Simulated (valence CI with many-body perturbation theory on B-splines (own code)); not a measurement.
# From CI to CI+MBPT in Fl49+

Calculated by configuration interaction combined with many-body perturbation theory (CI+MBPT): five valence electrons over a frozen Dirac-Fock core [Kr] 4d10 4f14, a basis of 9 s, 9 p, 8 d, 6 f, 3 g, 1 h functions for each j, with the one-electron correlation potential Σ1 (screened to all orders), the two-electron term Σ2, the three-electron term Σ3, Breit, model QED; selected single and double excitations, second order for the rest (own B-spline code, finite nucleus).

The last digits are not significant, and no measured levels were compared; by estimate large intervals hold to a few tenths of a per cent, small ones and those within an open d or f shell to about a per cent. The list stops below the first excitations out of the core. The start configuration was taken from a lighter ion of the sequence.

Each rung adds one term. CI alone is the Dirac-Coulomb CI over the frozen core; QED comes last and gives the full result, which names the levels. Energies are above (5s^2 5p1/2^2 5p3/2) J=3/2 on the same rung, in cm⁻¹.

Levels are named by their leading jj configuration (3d3/2^4 stands for four electrons in 3d with j = 3/2), which in mixed levels can hold well under half, so a name can repeat and another be missing.

```
                     Level  CI alone     + Σ1     + Σ2     + Σ3  + Breit     Full
(5s^2 5p1/2^2 5d3/2) J=3/2   1430010  1431060  1431010  1431100  1429560  1424560
(5s^2 5p1/2^2 5d5/2) J=5/2   1891580  1894470  1889600  1889850  1882970  1878740
(5s^2 5p1/2 5p3/2^2) J=3/2   2412220  2422340  2431220  2431820  2405400  2405380
(5s^2 5p1/2 5p3/2^2) J=5/2   2448910  2459020  2466950  2467340  2440710  2440680
(5s^2 5p1/2 5p3/2^2) J=1/2   2501690  2511830  2518250  2518480  2492230  2492200
```

**Question.** How does the ionisation energy move along the ladder, and which term matters most?

**Answer.** CI alone 2124.1, + Σ1 2126.5, + Σ2 2127.9, + Σ3 2127.7, + Breit 2125.8, + QED 2125.3 eV. The largest step is Σ1, 2.4 eV.

Timing: the calculation behind this needed 2.3 min of wall time on one thread of Intel Xeon Platinum 8259CL (Skylake/Cascade Lake). The host was shared with other jobs.
